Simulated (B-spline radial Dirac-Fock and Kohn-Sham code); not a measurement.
**Ionisation of each subshell: Bk⁶¹⁺**

System: Bk⁶¹⁺, configuration 1s2 2s2 2p6 3s2 3p6 3d10 4s2 4p6; nuclear rms radius 5.8153 fm (A = 247).

These are calculated numbers from a radial atomic solver; the model is Dirac-Fock ΔSCF + Breit + QED. Correlation energy is missing from these numbers. Energies are counted from the vacuum level.

All terms are in eV, carry their sign (relaxation lowers the binding energy) and add up to the binding energy; ⟨r⟩ is the mean radius of the orbital in the initial state.

```
  subshell  −ε (Koopmans)  relaxation    Gaunt  retardation  self-energy  vacuum polarisation  binding energy  ⟨r⟩ (bohr)
    K (1s)       136198.0      -68.02  -646.30        63.72      -424.96               115.01        135237.4       0.013
   L1 (2s)        29089.1      -26.14   -82.76         6.75       -72.32                19.04         28933.7       0.052
L2 (2p1/2)        28207.7      -31.83  -135.57        12.05        -8.38                 2.72         28046.6       0.042
L3 (2p3/2)        23196.3      -25.30   -83.95        20.25        -6.79                -0.54         23100.0       0.053
   M1 (3s)        10095.6       -5.93   -18.72         1.72       -17.56                 4.64         10059.8       0.134
M2 (3p1/2)         9705.6       -6.97   -29.63         2.31        -2.54                 0.74          9669.5       0.125
M3 (3p3/2)         8481.4       -5.27   -18.28         4.59        -1.97                -0.17          8460.3       0.143
M4 (3d3/2)         7890.8       -7.25   -13.62         1.37         1.01                -0.20          7872.1       0.123
M5 (3d5/2)         7649.6       -6.56    -9.90         1.51         0.41                -0.18          7634.8       0.128
   N1 (4s)         4809.0       -0.77    -6.41         0.71        -5.84                 1.55          4798.2       0.269
N2 (4p1/2)         4620.8       -0.92    -9.75         0.86        -0.83                 0.26          4610.4       0.263
N3 (4p3/2)         4208.4       -0.69    -6.13         1.70        -0.67                -0.06          4202.5       0.290
```

For the deepest level, K (1s), the Breit terms make up -0.431 % of the binding energy, QED -0.229 % and orbital relaxation -0.050 %.

Going to the tabulated ground configuration of the next ion removes an electron from N3 (4p3/2), computed at 4202.5 eV. NIST lists 4202 ± 12 eV as the ionisation energy of this species (theoretical), -0.54 eV from the computed value, within the stated uncertainty.
